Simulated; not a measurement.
Cost and result up the ladder for MgMe(SeMe) (C₂H₆MgSe) (10 atoms). Charge 0, multiplicity 1. Geometry: PBE0-D4/def2-SVP.

```xyz
10

Mg    0.720   -0.023   -0.655
C     0.219   -0.831   -2.515
H    -0.408   -0.142   -3.107
H    -0.341   -1.776   -2.414
H     1.118   -1.050   -3.116
Se    1.320    0.925    1.514
C    -0.418    0.741    2.425
H    -1.212    1.291    1.903
H    -0.294    1.178    3.425
H    -0.704   -0.313    2.539
```

The program on 4 threads of Arm Neoverse V2 on a shared host. Times are rough, and most runs start from the orbitals of an earlier one. ωB97M-V/def2-TZVP serves as the yardstick here, not as an exact answer. Differences are given only for rows in sets of like size (and for xTB, whose basis is part of the method), since another set adds its own error. Binding counts from free atoms at the same level (Mg singlet, C triplet, H doublet, Se triplet; other spins of the atoms weren't run), without zero-point energy or a counterpoise term.

HSE06 is defined as in plane-wave codes, on full-range PBE exchange. Correlated methods freeze 12 core orbitals; core or outer-core shells of Mg, Se are correlated, in sets that lack core-valence functions.

Correlated methods converge slowly with the basis.

| level | functions | wall time | binding energy per atom (eV) | difference from ωB97M-V/def2-TZVP (eV) |
| --- | --- | --- | --- | --- |
| PBE-D4/def2-SVP | 108 | 0.85 s | 3.45 | – |
| PBE0-D4/def2-SVP | 108 | 1.2 s | 3.41 | – |
| revPBE-D4/def2-TZVP | 178 | 1.4 s | 3.36 | -0.01 |
| HF/def2-TZVP | 178 | 1.6 s | 2.51 | -0.86 |
| PBE-D4/def2-TZVP (with forces) | 178 | 1.8 s | 3.43 | 0.06 |
| PBE0-D4/def2-TZVP | 178 | 2.2 s | 3.39 | 0.02 |
| CAM-B3LYP-D4/def2-TZVP | 178 | 2.4 s | 3.38 | 0.01 |
| HSE06-D4/def2-TZVP | 178 | 2.4 s | 3.39 | 0.02 |
| r2SCAN-D4/def2-TZVP | 178 | 3 s | 3.41 | 0.04 |
| r2SCANh-D4/def2-TZVP | 178 | 3.6 s | 3.39 | 0.02 |
| r2SCAN0-D4/def2-TZVP | 178 | 3.6 s | 3.37 | 0.00 |
| ωB97M-V/def2-TZVP | 178 | 7 s | 3.37 | 0.00 |
| CCSD(T)/def2-TZVP | 178 | 60 s | 3.26 | -0.11 |
